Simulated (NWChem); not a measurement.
# C4H3NO; SMILES N#CC1=CCO1

```xyz
9

N     -0.0474    -2.6557     0.0000
C      0.0078    -1.4979     0.0000
C      0.0975    -0.0777     0.0000
C      1.0615     0.8633     0.0000
C     -0.0666     1.8527     0.0000
O     -1.0032     0.7404     0.0000
H      2.1466     0.8913     0.0000
H     -0.1950     2.4664     0.9054
H     -0.1950     2.4664    -0.9054
```
Atoms are numbered in this order, from 1.

Program: NWChem. Medium grid unless said otherwise, to which SCAN and Minnesota functionals are sensitive. All runs use the structure optimised with PBE0/def2-SVP.

Q: Order these by “highest occupied level (eV)”, lowest first: BLYP/def2-TZVP; B3LYP/def2-TZVP; M06-2X/def2-TZVP; PW6B95/def2-TZVP.

A: M06-2X/def2-TZVP (-8.77), PW6B95/def2-TZVP (-7.60), B3LYP/def2-TZVP (-7.28), BLYP/def2-TZVP (-6.14)
